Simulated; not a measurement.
The nickel ion Ni4+, 24 electrons, occupied as [Ar] 3d6 (the NIST ground configuration).

Calculated with a radial shooting solver on a logarithmic mesh with Libxc functionals: Dirac Kohn-Sham, PBE, spin-unpolarised, spherical densities, finite nucleus; open shells fill j = l - 1/2 first; Fermi nuclear charge, rms radius 3.7757 fm.

Energy parts (eV):
part                      energy
total                 -41255.682
kinetic                41928.690
electron-nucleus      -97615.795
Hartree                16103.593
exchange-correlation   -1672.170

Orbitals (lengths in bohr, moments of r in powers of bohr; <r^-3> diverges for s and p1/2; r(max) is where P^2 peaks; r(90%) holds 90 % of the orbital's charge):
orbital,occ.,eigenvalue (eV),<r^-3>,r(max),<r^4>,r(90%),small-component weight
1s1/2,2,-8274.189,-,0.03540,0.00003984,0.0966,1.02e-02
2s1/2,2,-1046.387,-,0.2046,0.008716,0.379,1.91e-03
2p1/2,2,-920.9079,-,0.1631,0.006337,0.349,1.89e-03
2p3/2,4,-903.4316,606.7,0.1657,0.006663,0.354,1.86e-03
3s1/2,2,-172.9984,-,0.6360,0.5949,1.09,4.34e-04
3p1/2,2,-134.4115,-,0.6365,0.7460,1.15,3.93e-04
3p3/2,4,-132.0941,81.05,0.6438,0.7810,1.16,3.86e-04
3d3/2,4,-68.6022,8.677,0.6057,1.647,1.39,2.89e-04
3d5/2,2,-68.3042,8.508,0.6080,1.672,1.40,2.87e-04

The highest occupied level is 3d5/2 at -68.304 eV. For comparison, the ionisation energy in NIST's Atomic Spectra Database is 76.1 eV (semi-empirical). In exact Kohn-Sham theory the highest level is minus the ionisation energy, but local and semilocal functionals leave it too shallow, through self-interaction and a potential that decays too fast; potentials with the right tail come closer. The electron density at the nucleus is 1.961e+04 e/bohr^3.

Beside tabulated values, note that spin-unpolarised runs miss the spin-polarisation part of the exchange energy of open shells.

Time and hardware: the run behind this took 0.09 s on one thread of Intel Xeon Platinum 8488C. The host was shared, so the time is rough.
